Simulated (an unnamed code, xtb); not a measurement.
## Redistribution: C2H5I + CH3FO → C2H6O + CH2FI

Species: C2H5I (iodoethane) `CCI`, singlet; CH3FO `OCF`, singlet; C2H6O (ethanol) `CCO`, singlet; CH2FI (fluoroiodomethane) `FCI`, singlet. The partners trade I for OH; both sit on C, so the bond types are kept.

Shapes, held fixed at every level: PBE0-D4/def2-TZVP. Flexible molecules stand in one conformer, not always the lowest. Programs: unnamed code, xtb 6.7.1. The zero-point and thermal change to 298 K, harmonic and unscaled (PBE0-D4/def2-TZVP), is -1.5 kJ/mol.

```tsv
level	kind	ΔH(298 K) (kJ/mol)	less CCSD(T)/def2-TZVPP	core time (sum over the molecules)
GFN2-xTB	semi-empirical	+37.1	-13.5	–
SPW92/def2-TZVPP	LDA	+45.4	-5.2	6.4 s
r2SCAN-D4/def2-TZVPP	meta-GGA	+46.1	-4.5	22 s
B3LYP-D4/def2-TZVPP	global hybrid	+45.2	-5.4	4.9 min
r2SCAN0-D4/def2-TZVPP	global hybrid	+49.1	-1.5	23 s
MP2/def2-SVP	perturbation theory	+59.5	+8.9	–
CCSD/def2-TZVPP	coupled cluster or CI	+50.6	0.0	–
CCSD(T)/def2-TZVPP	coupled cluster or CI	+50.6	0.0	4.2 min
```

The highest level, CCSD(T)/def2-TZVPP, gives ΔH(298 K) = +50.6 kJ/mol; the levels span +37.1 to +59.5. The column of differences is taken from that level and isn't an error. No measured value is set beside it here. For atoms past krypton def2 sets carry core potentials with scalar relativity. Correlated rows may include outer-core shells of I, which these sets cover unevenly. Core time is wall time times threads, on shared x86 and Arm servers, and rough.

Time and hardware: 47 timed runs behind this, on 1 to 4 threads of various AMD EPYC, Arm Neoverse and Intel Xeon processors (where recorded). Of these: PBE0-D4/def2-TZVP vibrational analysis in the unnamed code (4 runs, 5 to 9 atoms), 12 to 63 s each on 2 to 4 threads. Some hosts were shared with other jobs. The unnamed code was a development build.
